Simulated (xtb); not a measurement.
ethylene carbonate (C$_{3}$H$_{4}$O$_{3}$), singlet, at a GFN2-xTB geometry; GFN2-xTB with ALPB(water) (xtb).

Starting point, a job that works:

Here is a job for xtb.
```
$ xtb mol.xyz --gfn 2 --chrg 0 --uhf 0 --alpb water --json

# file mol.xyz
10

O      2.02364805    -0.10196367    -0.02219553
C      0.84129222    -0.04238941    -0.00922736
O      0.02528031    -1.10906625     0.06015929
C     -1.32923011    -0.70405933     0.05664352
C     -1.25265770     0.83415051    -0.02832517
O      0.13529665     1.10097540    -0.06192051
H     -1.80468390    -1.05510197     0.97634301
H     -1.82913313    -1.15234299    -0.80606914
H     -1.71042935     1.23221471    -0.93778897
H     -1.68598012     1.32945573     0.84462318
```

It converges to -20.69555 Eh.

Edit:
```diff
-$ xtb mol.xyz --gfn 2 --chrg 0 --uhf 0 --alpb water --json
+$ xtb mol.xyz --gfn 2 --chrg 0 --uhf 1 --alpb water --json
```

Task: What happens when this is run?

Result: --uhf was given the multiplicity, not the number of unpaired electrons. The program accepts it and gives the same energy as the correct input, -20.69555 Eh, so here the slip does no harm.

Edit:
```diff
 # file mol.xyz
-10
+9
-H     -1.71042935     1.23221471    -0.93778897
```

Task: What happens when this is run?

Result: The line of atom 9 (H) was lost. The run ends without an error, but with the wrong result: -20.10136 Eh against -20.69555 Eh for the correct input (372.9 kcal/mol). Signs: gap 3.61 eV in place of 5.74 eV; gradient norm 0.068 Eh/bohr in place of 0.045 Eh/bohr.

Edit:
```diff
-$ xtb mol.xyz --gfn 2 --chrg 0 --uhf 0 --alpb water --json
+$ xtb mol.xyz --gfn 2 --chrg 1 --uhf 0 --alpb water --json
```

Task: What happens when this is run?

Result: The charge was typed as 1. The run ends without an error, but with the wrong result: -20.23258 Eh against -20.69555 Eh for the correct input (290.5 kcal/mol). Signs: gap 5.86 eV in place of 5.74 eV; gradient norm 0.068 Eh/bohr in place of 0.045 Eh/bohr.

Edit:
```diff
-$ xtb mol.xyz --gfn 2 --chrg 0 --uhf 0 --alpb water --json
+$ xtb mol.xyz --gfn 2 --alpb water --json
+# file .CHRG
+1
+
```

Task: What does the program do after this edit?

Result: A .CHRG file left from another job sets the charge, as no --chrg was typed. The run ends without an error, but with the wrong result: -20.23258 Eh against -20.69555 Eh for the correct input (290.5 kcal/mol). Signs: gap 5.86 eV in place of 5.74 eV; gradient norm 0.068 Eh/bohr in place of 0.045 Eh/bohr.
